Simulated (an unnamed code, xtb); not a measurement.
One start relaxed at several levels (xtb for GFN2-xTB, else the unnamed code in def2-TZVP with def2 ECPs; the unnamed code runs unrestricted): [HfCl3(OSiH3)]+ (intended: bonds 3 Cl–Hf, 1 Hf–O, 3 H–Si, 1 O–Si; the distance rule below also counts one Hf–Si contact across the bent Hf–O–Si unit of the start), every atom displaced at random, sigma 0.10 A.

```xyz
9

Hf    -0.2554     1.2358     0.8805
Cl    -0.9068     3.3344     0.2578
Cl     1.3293     1.2150     2.7276
Cl    -1.9319    -0.0497     1.7118
O      0.3922     0.3237    -0.7673
Si     0.3949    -1.2380    -1.0133
H      0.9397    -2.0199    -0.0893
H      1.0673    -1.1711    -2.4332
H     -1.0294    -1.6303    -1.2745
```
Charge +1, spin multiplicity 2.

Bonds are judged by distance (1.2 times the sum of covalent radii, 1.32 for bridging hydrogen, 1.5 where pieces are held stiffly; atoms across a flat four-ring of two O, N, S or halogen bridges, and doubly bridged s-block atoms, are not joined).

The Hf–Si contact is no chemical bond: "lost Hf–Si" means that the Hf–O–Si angle opened and took the pair past the distance limit, and "same bonds" that the pair stayed within it.

The multiplicity alone is fixed; the levels may sit in different spatial states.

```csv
level,first stationary point,lowering from it (kcal/mol),final structure,point group,O–Si bonds (Å),Cl–Hf bonds (Å),Hf–O bonds (Å),lowest mode (cm⁻¹),"rough cost (core-s, shared machine)"
GFN2-xTB,minimum,0.0,same bonds,C1,1.598,2.245 to 2.247,1.930,37,-
PBE,minimum,0.0,"lost Hf–Si (bonds: 3 Cl–Hf, 1 Hf–O, 3 H–Si, 1 O–Si)",Cs,1.663,2.335 to 2.341,1.959,38,3000
B3LYP (VWN5),minimum,0.0,"lost Hf–Si (bonds: 3 Cl–Hf, 1 Hf–O, 3 H–Si, 1 O–Si)",Cs,1.644,2.317 to 2.348,2.010,44,4000
```

Spin–orbit coupling is left out, which matters for heavy atoms. The multiplicity was held at 2; other spin states were not compared, and one may lie lower.
GFN2-xTB: Another start of this set ends 2.07 kcal/mol lower at this level (same bonds; that end against this one: H–Si 1.46/1.47/1.65 against 1.47/1.50 Å; Cl–Hf 2.22/2.36 against 2.24/2.25 Å; sorted bond angles differing by up to 18°; Cl–Hf–Si–O torsions 67/120/143° against 1/128/129°, perhaps another electronic state; C1).
GFN2-xTB: This xTB method has no spin polarisation; the multiplicity only sets the occupations.
PBE: At the end point <S²> = 0.75.
B3LYP (VWN5): At the end point <S²> = 0.76.
